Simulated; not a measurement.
Reactions of CH$_{5}$FSiZn (`[F][Zn][CH2][SiH3]`).

Program: an electronic-structure code. Geometries: PBE0-D4/def2-TZVP. ΔE: electronic, gas phase. CCSD(T)/CBS adds triple-zeta CCSD(T) − MP2 to the extrapolated MP2 energy (def2 sets, frozen cores). This one scheme is used for every species. Elements past krypton have def2 core potentials. For Sn outer-core shells are correlated without core-valence functions, which leaves a few kJ/mol of doubt a bond. Scalar relativity is left out up to krypton. Each species was taken in one conformer, which may not be the lowest.

```tsv
reaction	MP2/CBS(def2) (kJ/mol)
`[F][Zn][CH2][SiH3]` + `[CH3][Al]([OH])[SiH3]` → `[CH3][Al]([SiH3])[O][SiH3]` + `[CH3][Zn][F]`	-103
`[F][Zn][CH2][SiH3]` + HCl → `[F][Zn][Cl]` + `C[SiH3]`	-117
`[F][Zn][CH2][SiH3]` + HCl → `[F][Zn][CH2]Cl` + SiH₄	92
`[F][Zn][CH2][SiH3]` + H₂O → `O[CH2][Zn][F]` + SiH₄	148
`[F][Zn][CH2][SiH3]` + `[NH2][SnH]([OH])[F]` → `[NH2][SnH]([F])[O][SiH3]` + `[CH3][Zn][F]`	-99
`[F][Zn][CH2][SiH3]` + CH₃OH → `C[O][Zn][F]` + `C[SiH3]`	-14
`[F][Zn][CH2][SiH3]` + `[OH][Al]([F])[SH]` → `[F][Al]([SH])[O][SiH3]` + `[CH3][Zn][F]`	-104
`[F][Zn][CH2][SiH3]` + CH₃SH → `C[S][Zn][F]` + `C[SiH3]`	-76
`[F][Zn][CH2][SiH3]` + `S[SiH2]S` → `[SiH3]S[SiH2]S` + `[CH3][Zn][F]`	-64
`[F][Zn][CH2][SiH3]` + `[OH][Al]([OH])[O][SiH3]` → `[OH][Al]([O][SiH3])[O][SiH3]` + `[CH3][Zn][F]`	-102
```

Give the CCSD(T)/CBS values in the same order. (An estimate is asked.)

The calculation gave: -103, -121, 87, 137, -98, -17, -104, -77, -59, -102 kJ/mol.

Largest T1 diagnostic: 0.017, for `C[O][Zn][F]`.

Wall times of runs on species here (2 to 14 atoms): PBE0-D4/def2-TZVP relaxation (23 runs), 0.65 s to 6.3 min each on 2 to 8 threads, plus one NVIDIA H100 GPU for 2 of the runs; PBE0-D4/def2-TZVP vibrational analysis (18 runs), 0.8 s to 2.8 min each on 2 to 8 threads. They ran on various AMD EPYC, Arm Neoverse and Intel Xeon processors (where recorded). Some hosts and some GPUs were shared, and the program was a development build.
